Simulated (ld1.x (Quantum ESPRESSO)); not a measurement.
# einsteinium: RRKJ pseudisation with LDA (PZ), scalar-relativistic reference atom.

ld1.x (Quantum ESPRESSO) 7.5 was run on this input:

```
&input
   title='Es', zed=99., rel=1, dft='PZ', iswitch=3,
   config='[Rn] 5f11 6d0 7s1 7p0',
   nld=4, rlderiv=2.25, eminld=-12.0, emaxld=5.0, deld=0.04
 /
 &inputp
   pseudotype=2, tm=.false., rho0=0.005, lloc=-2, rcloc=1.35,
   nlcc=.true.,
   file_pseudopw='Es.UPF', file_wfcaegen='ae.wfc', file_wfcncgen='nc.wfc', file_beta='beta', file_chi='chi'
 /
4
6S  1  0   2.00   0.00  2.05  2.05  0.0
6P  2  1   6.00   0.00  2.00  2.00  0.0
5D  3  2  10.00   0.00  1.15  1.15  0.0
5F  4  3  11.00   0.00  1.15  1.15  0.0
 &test
   configts(1)='5d10 5f11 6s2 6p6 6d0 7s1 7p0'
 /
```

Command:

```bash
ld1.x < Es.in > Es.out
```

Resulting log (shortened: banner, matrices, multipoles, cross overlaps and the repeated all-electron block are left out):

```
Program LD1 v.7.5
     --------------------------- All-electron run ----------------------------

     Es
     scalar relativistic calculation

     atomic number is 99.00
     dft =PZ   lsd =0 sic =0 latt =0  beta=0.20 tr2=1.0E-14
     Exchange-correlation= PZ
                           (   1   1   0   0   0   0   0)
     mesh =1297 r(mesh) =  99.97100 a.u. xmin = -7.00 dx = 0.01250
     1 Ry =  13.60569312 eV, c = 137.03599908

     n l     nl                  e(Ry)          e(Ha)          e(eV)
     1 0     1S 1( 2.00)    -10236.9720     -5118.4860   -139281.0998
     2 0     2S 1( 2.00)     -1970.3359      -985.1679    -26807.7851
     2 1     2P 1( 6.00)     -1587.8056      -793.9028    -21603.1964
     3 0     3S 1( 2.00)      -509.1411      -254.5705     -6927.2171
     3 1     3P 1( 6.00)      -404.8892      -202.4446     -5508.7977
     4 0     4S 1( 2.00)      -135.3484       -67.6742     -1841.5087
     4 1     4P 1( 6.00)      -101.4459       -50.7229     -1380.2414
     3 2     3D 1(10.00)      -325.2405      -162.6202     -4425.1222
     5 0     5S 1( 2.00)       -31.3606       -15.6803      -426.6828
     5 1     5P 1( 6.00)       -20.4968       -10.2484      -278.8726
     4 2     4D 1(10.00)       -71.1355       -35.5678      -967.8484
     6 0     6S 1( 2.00)        -4.7993        -2.3996       -65.2975
     5 2     5D 1(10.00)       -10.1637        -5.0818      -138.2838
     4 3     4F 1(14.00)       -40.2608       -20.1304      -547.7755
     6 1     6P 1( 6.00)        -2.3207        -1.1604       -31.5752
     5 3     5F 1(11.00)        -0.8449        -0.4224       -11.4954
     6 2     6D 1( 0.00)        -0.4878        -0.2439        -6.6375
     7 0     7S 1( 1.00)        -0.7188        -0.3594        -9.7793
     7 1     7P 1( 0.00)        -0.3864        -0.1932        -5.2566

     final scf error:  7.9E-15 reached in  34 iterations

     Etot =  -67628.770452 Ry,  -33814.385226 Ha, -920136.297056 eV

     Ekin =   82592.871782 Ry,   41296.435891 Ha, 1123733.267616 eV
     Encl = -174029.480766 Ry,  -87014.740383 Ha,-2367791.709656 eV
     Eh   =   24856.238979 Ry,   12428.119490 Ha,  338186.359742 eV
     Exc  =   -1048.400447 Ry,    -524.200224 Ha,  -14264.214758 eV

     normalization and overlap integrals

     s(1S/1S) =  1.000000  <r> =   0.0122  <r2> =    0.0002  r(max) =   0.0070
     s(2S/2S) =  1.000000  <r> =   0.0511  <r2> =    0.0031  r(max) =   0.0431
     s(2P/2P) =  1.000000  <r> =   0.0487  <r2> =    0.0029  r(max) =   0.0375
     s(3S/3S) =  1.000000  <r> =   0.1321  <r2> =    0.0200  r(max) =   0.1215
     s(3P/3P) =  1.000000  <r> =   0.1382  <r2> =    0.0222  r(max) =   0.1278
     s(4S/4S) =  1.000000  <r> =   0.2839  <r2> =    0.0910  r(max) =   0.2705
     s(4P/4P) =  1.000000  <r> =   0.3095  <r2> =    0.1087  r(max) =   0.2952
     s(3D/3D) =  1.000000  <r> =   0.1262  <r2> =    0.0186  r(max) =   0.1046
     s(5S/5S) =  1.000000  <r> =   0.5768  <r2> =    0.3719  r(max) =   0.5515
     s(5P/5P) =  1.000000  <r> =   0.6547  <r2> =    0.4812  r(max) =   0.6172
     s(4D/4D) =  1.000000  <r> =   0.3199  <r2> =    0.1176  r(max) =   0.2952
     s(6S/6S) =  1.000000  <r> =   1.2745  <r2> =    1.8173  r(max) =   1.1530
     s(5D/5D) =  1.000000  <r> =   0.7579  <r2> =    0.6525  r(max) =   0.6907
     s(4F/4F) =  1.000000  <r> =   0.3101  <r2> =    0.1118  r(max) =   0.2541
     s(6P/6P) =  1.000000  <r> =   1.6303  <r2> =    3.0047  r(max) =   1.4260
     s(5F/5F) =  1.000000  <r> =   1.1545  <r2> =    1.6695  r(max) =   0.8436
     s(6D/6D) =  1.000000  <r> =   2.9984  <r2> =   10.6781  r(max) =   2.2364
     s(7S/7S) =  1.000000  <r> =   3.4897  <r2> =   13.6698  r(max) =   3.0189
     s(7P/7P) =  1.000000  <r> =   4.8604  <r2> =   26.5338  r(max) =   4.2308

     ------------------------ End of All-electron run ------------------------

     --------------------- Generating NC pseudopotential ---------------------

      Generating local potential from pseudized AE potential:
      Matching radius rcloc =   1.3500
      Enforcing V''(0)=0 (lloc=-2)

      Local pseudo, rcloc= 1.356 Estimated cut-off energy=    17.56 Ry

      Computing core charge for nlcc:

       r > 0.54 : true rho core
       r < 0.54 : rho core = a sin(br)/r    a=  97.57  b=   4.58

      Integrated core pseudo-charge :  19.88

      Wfc   6S  rcut= 2.075  Estimated cut-off energy=       12.99 Ry
      Using 4 Bessel functions for this wfc, rho(0) = 0.005
      This function has    0 nodes for 0 < r <    2.075

      Wfc   6P  rcut= 2.024  Estimated cut-off energy=       44.10 Ry
      This function has    0 nodes for 0 < r <    2.024

      Wfc   5D  rcut= 1.139  Estimated cut-off energy=      185.72 Ry
      This function has    0 nodes for 0 < r <    1.139

      Wfc   5F  rcut= 1.139  Estimated cut-off energy=      227.36 Ry
      This function has    0 nodes for 0 < r <    1.139

     ------------------- End of pseudopotential generation -------------------

     Computing logarithmic derivative in   2.25049

       Warning: n=3, l=2 expected 0 nodes, found 1
       Setting wfc to zero for this iteration
       (This warning will only be printed once per wavefunction)

     Computing logarithmic derivative in   2.25049
     Computing the partial wave expansion
     R is outside the sphere for l=    0 j= 0.00
     R is outside the sphere for l=    1 j= 0.00
     R is outside the sphere for l=    2 j= 0.00
     R is outside the sphere for l=    3 j= 0.00

     ---------------------- Testing the pseudopotential ----------------------

     Es
     scalar relativistic calculation

     atomic number is 99.00   valence charge is 31.00
     dft =PZ   lsd =0 sic =0 latt =0  beta=0.20 tr2=1.0E-14
     mesh =1297 r(mesh) =  99.97100 xmin = -7.00 dx = 0.01250

     n l     nl             e AE (Ry)        e PS (Ry)    De AE-PS (Ry)
     3 2     5D   1(10.00)      -10.16367      -10.16367       -0.00000
     4 3     5F   1(11.00)       -0.84490       -0.84489       -0.00000
     1 0     6S   1( 2.00)       -4.79928       -4.79927       -0.00000
     2 1     6P   1( 6.00)       -2.32074       -2.32074        0.00000
     4 2     6D   1( 0.00)       -0.48784       -0.45253       -0.03532  !
     2 0     7S   1( 1.00)       -0.71876       -0.76395        0.04519  !
     3 1     7P   1( 0.00)       -0.38636       -0.38952        0.00316

     eps = 9.1E-15  iter = 10

     Etot =  -67628.770452 Ry,  -33814.385226 Ha, -920136.297056 eV
     Etotps =  -891.973973 Ry,    -445.986987 Ha,  -12135.924155 eV

     Ekin =     397.865183 Ry,     198.932592 Ha,    5413.231585 eV
     Encl =   -1657.215100 Ry,    -828.607550 Ha,  -22547.560088 eV
     Ehrt =     702.807418 Ry,     351.403709 Ha,    9562.182058 eV
     Ecxc =    -136.970757 Ry,     -68.485379 Ha,   -1863.582091 eV
     (Ecc =     -65.915554 Ry,     -32.957777 Ha,    -896.826806 eV)
     Epseu=    -198.460717 Ry,     -99.230359 Ha,   -2700.195619 eV

     ---------------------- End of pseudopotential test ----------------------
```

The potential misses its own reference levels by up to 0.6 eV. ld1.x takes every shell without a wave as core, so the model core holds the 7s electrons as well and exchange and correlation see them twice. This cancels in the reference configuration, but the file is broken for other ones, and its errors say nothing about a proper core correction.

Generation and configuration tests took about 3.5 s on one core of a shared server CPU.

Transferability test of the new file with ld1.x, input:

```
&input
   title='Es', zed=99., rel=1, dft='PZ', iswitch=2,
   config='[Rn] 5f11 6d0 7s1 7p0'
 /
 &test
   file_pseudo='Es.UPF', nconf=10,
   configts(1)='5d10 5f11 6s2 6p6 6d0 7s1 7p0',
   configts(2)='5d10 5f11 6s2 6p6 6d0 7s2 7p0',
   configts(3)='5d10 5f11 6s2 6p6 6d0 7s0 7p0',
   configts(4)='5d10 5f10 6s2 6p6 6d0 7s0 7p0',
   configts(5)='5d10 5f11 6s2 6p6 6d0 7s1 7p1',
   configts(6)='5d10 5f11 6s2 6p6 6d1 7s1 7p0',
   configts(7)='5d10 5f11 6s2 6p6 6d1 7s0 7p0',
   configts(8)='5d10 5f11 6s2 6p6 6d0 7s0 7p1',
   configts(9)='5d10 5f11 6s2 6p6 6d0 7s1 7p0', lsdts(9)=1,
   configts(10)='5d10 5f11 6s2 6p6 6d0 7s2 7p0', lsdts(10)=1
 /
```

```bash
ld1.x < Es.test.in > Es.test.out
```

Pseudopotential blocks of its output, shortened (energy terms left out; the distinct warnings before each block abridged to one line each):

```
     Warning: n=3, l=2 expected 0 nodes, found 1
     ---------------------- Testing the pseudopotential ----------------------

     n l     nl             e AE (Ry)        e PS (Ry)    De AE-PS (Ry)
     3 2     5D   1(10.00)      -10.16367      -10.16367       -0.00000
     4 3     5F   1(11.00)       -0.84490       -0.84489       -0.00000
     1 0     6S   1( 2.00)       -4.79928       -4.79927       -0.00000
     2 1     6P   1( 6.00)       -2.32074       -2.32074        0.00000
     4 2     6D   1( 0.00)       -0.48784       -0.45253       -0.03532  !
     2 0     7S   1( 1.00)       -0.71876       -0.76395        0.04519  !
     3 1     7P   1( 0.00)       -0.38636       -0.38952        0.00316

     eps = 6.1E-15  iter = 15

     Etot =  -67628.770452 Ry,  -33814.385226 Ha, -920136.297049 eV
     Etotps =  -891.973978 Ry,    -445.986989 Ha,  -12135.924223 eV

     ---------------------- End of pseudopotential test ----------------------

          ---------------------- Testing the pseudopotential ----------------------

     n l     nl             e AE (Ry)        e PS (Ry)    De AE-PS (Ry)
     3 2     5D   1(10.00)       -9.66440       -9.62779       -0.03660  !
     4 3     5F   1(11.00)       -0.34455       -0.31268       -0.03187  !
     1 0     6S   1( 2.00)       -4.29547       -4.26541       -0.03006  !
     2 1     6P   1( 6.00)       -1.81850       -1.79072       -0.02778  !
     4 2     6D   1( 0.00)       -0.05938       -0.01781       -0.04156  !
     2 0     7S   1( 2.00)       -0.31025       -0.31965        0.00940  !
     3 1     7P   1( 0.00)       -0.06675       -0.05058       -0.01617  !

     eps = 7.3E-15  iter = 20

     Etot =  -67629.280246 Ry,  -33814.640123 Ha, -920143.233162 eV
     Etotps =  -892.510052 Ry,    -446.255026 Ha,  -12143.217870 eV
     dEtot_ae =      -0.509795 Ry
     dEtot_ps =      -0.536073 Ry,   Delta E=       0.026278 Ry

     ---------------------- End of pseudopotential test ----------------------

          ---------------------- Testing the pseudopotential ----------------------

     n l     nl             e AE (Ry)        e PS (Ry)    De AE-PS (Ry)
     3 2     5D   1(10.00)      -10.73548      -10.79436        0.05888  !
     4 3     5F   1(11.00)       -1.41732       -1.46521        0.04790  !
     1 0     6S   1( 2.00)       -5.37686       -5.41992        0.04306  !
     2 1     6P   1( 6.00)       -2.89371       -2.93161        0.03790  !
     4 2     6D   1( 0.00)       -0.97798       -0.97299       -0.00499
     2 0     7S   1( 0.00)       -1.15387       -1.26712        0.11326  !
     3 1     7P   1( 0.00)       -0.72448       -0.79516        0.07067  !

     eps = 5.0E-15  iter = 12

     Etot =  -67627.833686 Ry,  -33813.916843 Ha, -920123.551710 eV
     Etotps =  -890.962709 Ry,    -445.481354 Ha,  -12122.165196 eV
     dEtot_ae =       0.936765 Ry
     dEtot_ps =       1.011270 Ry,   Delta E=      -0.074505 Ry

     ---------------------- End of pseudopotential test ----------------------

          ---------------------- Testing the pseudopotential ----------------------

     n l     nl             e AE (Ry)        e PS (Ry)    De AE-PS (Ry)
     3 2     5D   1(10.00)      -11.90330      -11.96663        0.06333  !
     4 3     5F   1(10.00)       -2.50800       -2.55849        0.05049  !
     1 0     6S   1( 2.00)       -6.43418       -6.48174        0.04756  !
     2 1     6P   1( 6.00)       -3.86434       -3.90479        0.04045  !
     4 2     6D   1( 0.00)       -1.74302       -1.71825       -0.02477  !
     2 0     7S   1( 0.00)       -1.79169       -1.98432        0.19262  !
     3 1     7P   1( 0.00)       -1.24030       -1.33915        0.09885  !

     eps = 2.3E-15  iter = 12

     Etot =  -67625.878271 Ry,  -33812.939136 Ha, -920096.946930 eV
     Etotps =  -888.960988 Ry,    -444.480494 Ha,  -12094.930402 eV
     dEtot_ae =       2.892180 Ry
     dEtot_ps =       3.012990 Ry,   Delta E=      -0.120810 Ry

     ---------------------- End of pseudopotential test ----------------------

          ---------------------- Testing the pseudopotential ----------------------

     n l     nl             e AE (Ry)        e PS (Ry)    De AE-PS (Ry)
     3 2     5D   1(10.00)       -9.80215       -9.79861       -0.00354
     4 3     5F   1(11.00)       -0.48312       -0.47860       -0.00452
     1 0     6S   1( 2.00)       -4.43670       -4.43189       -0.00481
     2 1     6P   1( 6.00)       -1.95837       -1.95348       -0.00489
     4 2     6D   1( 0.00)       -0.15566       -0.11903       -0.03664  !
     2 0     7S   1( 1.00)       -0.39652       -0.42651        0.03000  !
     3 1     7P   1( 1.00)       -0.12759       -0.11771       -0.00988  !

     eps = 5.2E-15  iter = 18

     Etot =  -67629.025320 Ry,  -33814.512660 Ha, -920139.764707 eV
     Etotps =  -892.222593 Ry,    -446.111297 Ha,  -12139.306800 eV
     dEtot_ae =      -0.254868 Ry
     dEtot_ps =      -0.248615 Ry,   Delta E=      -0.006253 Ry

     ---------------------- End of pseudopotential test ----------------------

          ---------------------- Testing the pseudopotential ----------------------

     n l     nl             e AE (Ry)        e PS (Ry)    De AE-PS (Ry)
     3 2     5D   1(10.00)       -9.65882       -9.68757        0.02875  !
     4 3     5F   1(11.00)       -0.33764       -0.36445        0.02681  !
     1 0     6S   1( 2.00)       -4.28620       -4.31355        0.02735  !
     2 1     6P   1( 6.00)       -1.81149       -1.83642        0.02493  !
     4 2     6D   1( 1.00)       -0.06577       -0.05182       -0.01394  !
     2 0     7S   1( 1.00)       -0.31700       -0.35643        0.03943  !
     3 1     7P   1( 0.00)       -0.08074       -0.08071       -0.00002

     eps = 5.4E-15  iter = 20

     Etot =  -67629.029450 Ry,  -33814.514725 Ha, -920139.820905 eV
     Etotps =  -892.206777 Ry,    -446.103388 Ha,  -12139.091606 eV
     dEtot_ae =      -0.258999 Ry
     dEtot_ps =      -0.232798 Ry,   Delta E=      -0.026200 Ry

     ---------------------- End of pseudopotential test ----------------------

          ---------------------- Testing the pseudopotential ----------------------

     n l     nl             e AE (Ry)        e PS (Ry)    De AE-PS (Ry)
     3 2     5D   1(10.00)      -10.09620      -10.16469        0.06849  !
     4 3     5F   1(11.00)       -0.77585       -0.83390        0.05805  !
     1 0     6S   1( 2.00)       -4.72625       -4.78159        0.05534  !
     2 1     6P   1( 6.00)       -2.25233       -2.30061        0.04827  !
     4 2     6D   1( 1.00)       -0.44560       -0.44285       -0.00275
     2 0     7S   1( 0.00)       -0.68513       -0.75729        0.07216  !
     3 1     7P   1( 0.00)       -0.36716       -0.38939        0.02223  !

     eps = 3.2E-15  iter = 19

     Etot =  -67628.535249 Ry,  -33814.267624 Ha, -920133.096952 eV
     Etotps =  -891.660990 Ry,    -445.830495 Ha,  -12131.665801 eV
     dEtot_ae =       0.235203 Ry
     dEtot_ps =       0.312988 Ry,   Delta E=      -0.077785 Ry

     ---------------------- End of pseudopotential test ----------------------

          ---------------------- Testing the pseudopotential ----------------------

     n l     nl             e AE (Ry)        e PS (Ry)    De AE-PS (Ry)
     3 2     5D   1(10.00)      -10.29101      -10.33026        0.03924  !
     4 3     5F   1(11.00)       -0.97265       -1.00182        0.02918  !
     1 0     6S   1( 2.00)       -4.92990       -4.95518        0.02527  !
     2 1     6P   1( 6.00)       -2.44869       -2.46981        0.02112  !
     4 2     6D   1( 0.00)       -0.58236       -0.55544       -0.02692  !
     2 0     7S   1( 0.00)       -0.79674       -0.85968        0.06294  !
     3 1     7P   1( 1.00)       -0.45378       -0.45772        0.00394

     eps = 5.9E-16  iter = 20

     Etot =  -67628.434428 Ry,  -33814.217214 Ha, -920131.725215 eV
     Etotps =  -891.586904 Ry,    -445.793452 Ha,  -12130.657808 eV
     dEtot_ae =       0.336024 Ry
     dEtot_ps =       0.387074 Ry,   Delta E=      -0.051051 Ry

     ---------------------- End of pseudopotential test ----------------------

          ---------------------- Testing the pseudopotential ----------------------

     n l     nl             e AE (Ry)        e PS (Ry)    De AE-PS (Ry)
     3 2     5D   1( 5.00)      -10.21423      -10.21812        0.00389
     4 3     5F   1( 7.00)       -0.89397       -0.89700        0.00303
     1 0     6S   1( 1.00)       -4.84436       -4.84858        0.00422
     2 1     6P   1( 3.00)       -2.35483       -2.35787        0.00304
     4 2     6D   1( 0.00)       -0.51177       -0.47256       -0.03921  !
     2 0     7S   1( 1.00)       -0.74290       -0.78517        0.04228  !
     3 1     7P   1( 0.00)       -0.40261       -0.40220       -0.00041
     3 2     5D   2( 5.00)      -10.09254      -10.08729       -0.00526  !
     4 3     5F   2( 4.00)       -0.77787       -0.77448       -0.00339
     1 0     6S   2( 1.00)       -4.73753       -4.73304       -0.00449
     2 1     6P   2( 3.00)       -2.27284       -2.27013       -0.00271
     4 2     6D   2( 0.00)       -0.45007       -0.42428       -0.02579  !
     2 0     7S   2( 0.00)       -0.67898       -0.73390        0.05492  !
     3 1     7P   2( 0.00)       -0.35517       -0.37130        0.01612  !

     eps = 1.7E-15  iter = 20

     Etot =  -67628.872535 Ry,  -33814.436268 Ha, -920137.685967 eV
     Etotps =  -892.078558 Ry,    -446.039279 Ha,  -12137.347107 eV
     dEtot_ae =      -0.102084 Ry
     dEtot_ps =      -0.104580 Ry,   Delta E=       0.002497 Ry

     ---------------------- End of pseudopotential test ----------------------

          ---------------------- Testing the pseudopotential ----------------------

     n l     nl             e AE (Ry)        e PS (Ry)    De AE-PS (Ry)
     3 2     5D   1( 5.00)       -9.71814       -9.68434       -0.03380  !
     4 3     5F   1( 7.00)       -0.39528       -0.36599       -0.02929  !
     1 0     6S   1( 1.00)       -4.34297       -4.31707       -0.02590  !
     2 1     6P   1( 3.00)       -1.85205       -1.82732       -0.02473  !
     4 2     6D   1( 0.00)       -0.06651       -0.02183       -0.04468  !
     2 0     7S   1( 1.00)       -0.31473       -0.32570        0.01096  !
     3 1     7P   1( 0.00)       -0.06790       -0.05181       -0.01609  !
     3 2     5D   2( 5.00)       -9.59702       -9.55739       -0.03963  !
     4 3     5F   2( 4.00)       -0.28363       -0.24935       -0.03428  !
     1 0     6S   2( 1.00)       -4.23894       -4.20486       -0.03407  !
     2 1     6P   2( 3.00)       -1.77942       -1.74903       -0.03039  !
     4 2     6D   2( 0.00)       -0.05199       -0.01560       -0.03639  !
     2 0     7S   2( 1.00)       -0.30543       -0.31315        0.00772  !
     3 1     7P   2( 0.00)       -0.06565       -0.04952       -0.01613  !

     eps = 6.4E-15  iter = 21

     Etot =  -67629.363986 Ry,  -33814.681993 Ha, -920144.372498 eV
     Etotps =  -892.597533 Ry,    -446.298767 Ha,  -12144.408118 eV
     dEtot_ae =      -0.593535 Ry
     dEtot_ps =      -0.623555 Ry,   Delta E=       0.030020 Ry

     ---------------------- End of pseudopotential test ----------------------
```
